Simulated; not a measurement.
Reaction (ligand exchange at the Si–S bond): `CO[SiH2]S[SiH3]` + `C#CO` → `C#CO[SiH3]` + `CO[SiH2]S`

Calculated with an electronic-structure code (gas phase, PBE0-D4/def2-TZVP geometries, no zero-point term in ΔE). CBS: MP2 limit from def2 TZ/QZ plus the TZ coupled-cluster correction, frozen cores. This one scheme is used for every species. Functionals use def2-TZVPP. Each species was taken in one conformer, which may not be the lowest.

```
      level  ΔE (kJ/mol)
   BHLYP-D4        -26.2
     B2PLYP        -29.6
     r2SCAN        -18.3
HF/def2-SVP        -32.7
```

(1) What does CCSD(T)/CBS give? (Estimate.)

Largest T1 diagnostic among the species: 0.013.

Answers

(1) Computed: -20.6 kJ/mol. The listed levels differ from it by -5.6, -9.0, 2.3, -12.1 kJ/mol.

In def2-TZVPP, CCSD(T) changes the Hartree–Fock value by +19.7 kJ/mol (the triples alone add +3.7 kJ/mol) and MP2 changes it by +21.4 kJ/mol. Leaving LDA and LC-ωPBE aside and taking each functional with its dispersion term where it has one, the values, not all of them listed here, spread over 24.4 kJ/mol, from B2PLYP to revPBE-D4. LDA lies +3.1 kJ/mol from PBE without D4. The D4 term adds +9.4 kJ/mol with B3LYP and +5.3 kJ/mol with PBE0; it sums over pairs of atoms, weighted by their polarisabilities, and B3LYP, whose exchange is more repulsive, gets the larger term.

B3LYP here is the variant with VWN-RPA as its local correlation; programs differ in this.

CCSD(T)/CBS has its own doubt, a few kJ/mol and more with outer-core shells, so smaller differences from it don't rank the levels.

Wall-clock times of runs on species here (5 to 13 atoms): LC-wPBE/def2-TZVPP single point (3 runs), 0.55 to 3.4 s each on 2 to 4 threads; PBE0-D4/def2-TZVP vibrational analysis (4 runs), 10 s to 3.7 min each on 2 to 4 threads, plus one NVIDIA H100 GPU for one of the runs. They ran on AMD EPYC 7R13 or Arm Neoverse V2 (where recorded). Some hosts and some GPUs were shared with other jobs. The program was a development build.
